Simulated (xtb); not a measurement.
H4Cl2Ga2, singlet, geometry from GFN2-xTB (such geometries of metal compounds can be far from the true shape); GFN2-xTB (xtb).

Input for xtb:
```
$ xtb mol.xyz --gfn 2 --chrg 0 --uhf 0 --json

# file mol.xyz
8

Ga     1.62823657    -0.00036329    -0.00619101
Ga    -1.62823657     0.00036329     0.00619101
Cl     0.00032830     1.60113949    -0.00761274
H      2.36593194     0.00596088     1.35574437
H      2.35555095    -0.00701433    -1.37369677
Cl    -0.00032830    -1.60113949     0.00761274
H     -2.35555095     0.00701433     1.37369677
H     -2.36593194    -0.00596088    -1.35574437
```

Output, abridged:

```
   ID    Z sym.   atoms
    1   31 Ga     1, 2
    2   17 Cl     3, 6
    3    1 H      4, 5, 7, 8

           -------------------------------------------------
          |                Calculation Setup                |
           -------------------------------------------------

           -------------------------------------------------
          |                 G F N 2 - x T B                 |
           -------------------------------------------------

          ...................................................
          :                      SETUP                      :
          :.................................................:
          :  # basis functions                  44          :
          :  # atomic orbitals                  40          :
          :  # shells                           16          :
          :  # electrons                        24          :
          :  max. iterations                   250          :
          :  Hamiltonian                  GFN2-xTB          :
          :  restarted?                      false          :
          :  GBSA solvation                  false          :
          :  PC potential                    false          :
          :  electronic temp.          300.0000000     K    :
          :  accuracy                    1.0000000          :
          :  -> integral cutoff          0.2500000E+02      :
          :  -> integral neglect         0.1000000E-07      :
          :  -> SCF convergence          0.1000000E-05 Eh   :
          :  -> wf. convergence          0.1000000E-03 e    :
          :  Broyden damping             0.4000000          :
          :  net charge                          0          :
          :  unpaired electrons                  0          :
          ...................................................

 iter      E             dE          RMSdq      gap      omega  full diag
   1    -13.5946612 -0.135947E+02  0.163E+01    7.84       0.0  T
   2    -13.7057502 -0.111089E+00  0.112E+01    7.30       1.0  T
   3    -13.7038247  0.192547E-02  0.258E+00    7.13       1.0  T
   4    -13.7090554 -0.523068E-02  0.112E+00    7.31       1.0  T
   5    -13.7096753 -0.619906E-03  0.672E-01    7.28       1.0  T
   6    -13.7097539 -0.786031E-04  0.533E-02    7.28       1.0  T
   7    -13.7097595 -0.554920E-05  0.955E-03    7.27       3.7  T
   8    -13.7097596 -0.179977E-06  0.891E-03    7.27       4.0  T
   9    -13.7097598 -0.114341E-06  0.275E-03    7.27      12.8  T
  10    -13.7097598 -0.238058E-08  0.106E-03    7.27      33.5  T
  11    -13.7097598 -0.441995E-08  0.175E-04    7.27     202.6  T
  12    -13.7097598 -0.805791E-10  0.376E-05    7.27     939.9  T

   *** convergence criteria satisfied after 12 iterations ***

         :::::::::::::::::::::::::::::::::::::::::::::::::::::
         ::                     SUMMARY                     ::
         :::::::::::::::::::::::::::::::::::::::::::::::::::::
         :: total energy             -13.688918405598 Eh    ::
         :: gradient norm              0.000025274242 Eh/a0 ::
         :: HOMO-LUMO gap              7.271107196721 eV    ::
         ::.................................................::
         :: SCC energy               -13.709755507838 Eh    ::
         :: -> isotropic ES            0.032837677628 Eh    ::
         :: -> anisotropic ES          0.001837063321 Eh    ::
         :: -> anisotropic XC          0.001844207666 Eh    ::
         :: -> dispersion             -0.007072848760 Eh    ::
         :: repulsion energy           0.020837102240 Eh    ::
         :: add. restraining           0.000000000000 Eh    ::
         :: total charge              -0.000000000000 e     ::
         :::::::::::::::::::::::::::::::::::::::::::::::::::::

           -------------------------------------------------
          |                Property Printout                |
           -------------------------------------------------

    * Orbital Energies and Occupations

         #    Occupation            Energy/Eh            Energy/eV
      -------------------------------------------------------------
         1        2.0000           -1.1105466             -30.2195
         2        2.0000           -1.1056020             -30.0850
         3        2.0000           -0.6138817             -16.7046
         4        2.0000           -0.5966192             -16.2348
         5        2.0000           -0.5060350             -13.7699
         6        2.0000           -0.4959076             -13.4943
         7        2.0000           -0.4881177             -13.2824
         8        2.0000           -0.4853842             -13.2080
         9        2.0000           -0.4759870             -12.9523
        10        2.0000           -0.4723208             -12.8525
        11        2.0000           -0.4513757             -12.2826
        12        2.0000           -0.4407420             -11.9932 (HOMO)
        13                         -0.1735338              -4.7221 (LUMO)
        14                         -0.1690199              -4.5993
        15                         -0.1563408              -4.2542
        16                         -0.1483686              -4.0373
        17                         -0.1245939              -3.3904
        18                         -0.1229374              -3.3453
        19                         -0.0709034              -1.9294
        20                         -0.0666851              -1.8146
        21                         -0.0517843              -1.4091
        22                         -0.0337717              -0.9190
        23                         -0.0325140              -0.8848
       ...                                ...                  ...
        40                          1.2948506              35.2347
      -------------------------------------------------------------
                  HL-Gap            0.2672083 Eh            7.2711 eV
             Fermi-level           -0.3071379 Eh           -8.3576 eV

     #   Z          covCN         q      C6AA      α(0)
     1  31 Ga       3.532     0.114   215.855    32.948
     2  31 Ga       3.532     0.114   215.855    32.948
     3  17 Cl       1.566    -0.045   100.583    15.344
     4   1 H        0.906    -0.035     3.739     3.025
     5   1 H        0.906    -0.035     3.739     3.025
     6  17 Cl       1.566    -0.045   100.583    15.344
     7   1 H        0.906    -0.035     3.739     3.025
     8   1 H        0.906    -0.035     3.739     3.025

 Mol. C6AA /au·bohr⁶  :       3188.117494
 Mol. C8AA /au·bohr⁸  :     214117.193438
 Mol. α(0) /au        :        108.683333

Wiberg/Mayer (AO) data.
largest (>0.10) Wiberg bond orders for each atom

 ---------------------------------------------------------------------------
     #   Z sym  total        # sym  WBO       # sym  WBO       # sym  WBO
 ---------------------------------------------------------------------------
     1  31 Ga   3.130 --     4 H    0.796     5 H    0.796     3 Cl   0.717
                             6 Cl   0.717
     2  31 Ga   3.130 --     8 H    0.796     7 H    0.796     6 Cl   0.717
                             3 Cl   0.717
     3  17 Cl   1.622 --     1 Ga   0.717     2 Ga   0.717
     4   1 H    0.998 --     1 Ga   0.796     5 H    0.121
     5   1 H    0.998 --     1 Ga   0.796     4 H    0.121
     6  17 Cl   1.622 --     2 Ga   0.717     1 Ga   0.717
     7   1 H    0.998 --     2 Ga   0.796     8 H    0.121
     8   1 H    0.998 --     2 Ga   0.796     7 H    0.121
 ---------------------------------------------------------------------------

Topologies differ in total number of bonds
Writing topology from bond orders to xtbtopo.mol

molecular dipole:
                 x           y           z       tot (Debye)
 q only:        0.000      -0.000       0.000
   full:        0.000       0.000      -0.000       0.000
molecular quadrupole (traceless):
                xx          xy          yy          xz          yz          zz
 q only:        0.269      -0.000      -0.056      -0.002      -0.001      -0.212
  q+dip:       -5.418       0.002       1.448       0.036       0.012       3.970
   full:       -1.634       0.001       3.319      -0.000      -0.024      -1.685

           -------------------------------------------------
          | TOTAL ENERGY              -13.688918405598 Eh   |
          | GRADIENT NORM               0.000025274242 Eh/α |
          | HOMO-LUMO GAP               7.271107196721 eV   |
           -------------------------------------------------

normal termination of xtb
```
